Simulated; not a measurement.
The numbers below are computed, except where a source is named.
Problem. Successive ionisation energies (eV) of one element, from differences of total energies of ions in their ground configurations, starting at charge 22: 592.12, 622.74, 662.29, 694.33, 726.64, 759.20, 791.94, 977.31, 1012.9, 1048.1, 1092.5, 1129.1, 1165.4, 1363.1, 1406.4, 1668.5, 1738.5, 1809.4, 1881.4, 1954.3, 2028.0, 2102.7. Level of theory: scalar-relativistic Kohn-Sham, exchange-only LDA, spin-polarised, spherical densities, point nucleus; open shells are filled with parallel spins first (spin-orbit coupling, left out, can overturn this in heavy ions) (a radial shooting solver on a logarithmic mesh with Libxc functionals). Which element is it?

Solution. Berkelium (Z = 97). The first species listed is Bk22+ in [Xe] 4f14 5d7, the last Bk43+ in [Kr] 4d10 4f8.

Time and hardware: 23 timed runs behind this took 0.21 to 0.29 s of wall time each (median 0.25 s), on one thread (processor not recorded).
